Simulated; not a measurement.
Bh+, configuration [Rn] 5f14 6d4 7s2. Calculated with a radial shooting solver on a logarithmic mesh with Libxc functionals: non-relativistic Kohn-Sham, BLYP, spin-polarised, spherical densities, point nucleus; open shells are filled with parallel spins first (spin-orbit coupling, left out, can overturn this in heavy ions); relativity is left out, which matters for an element this heavy.

Normalised radial functions P(r) = r R(r), r in bohr:

r          6d down    7p up
0.0006515   0.0000   0.0002
0.001053    0.0000   0.0005
0.001715    0.0000   0.0012
0.002794    0.0001   0.0029
0.004552    0.0006   0.0070
0.007415    0.0023   0.0158
0.01198     0.0081   0.0317
0.01952     0.0268   0.0535
0.0318      0.0747   0.0610
0.0518      0.1552   0.0128
0.08439     0.1777  -0.0761
0.1364     -0.0306  -0.0345
0.2222     -0.2577   0.1169
0.3619      0.1085  -0.0521
0.5896      0.3507  -0.1247
0.9605     -0.3447   0.2365
1.552      -0.8038   0.1044
2.529      -0.5392  -0.4397
4.119      -0.1624  -0.5377
6.711      -0.0166  -0.2048
10.93      -0.0003  -0.0196

6d down (empty): eigenvalue -14.924 eV, 3 radial nodes at r = 0.130, 0.330, 0.786 bohr, <r> = 1.96 bohr, 90 % of the charge inside 2.98 bohr. 7p up (empty): eigenvalue -7.327 eV, 5 radial nodes at r = 0.0556, 0.151, 0.332, 0.705, 1.71 bohr, <r> = 3.99 bohr, 90 % of the charge inside 5.80 bohr.

Cost: the run behind this needed 0.22 s of wall time on one thread (processor not recorded).
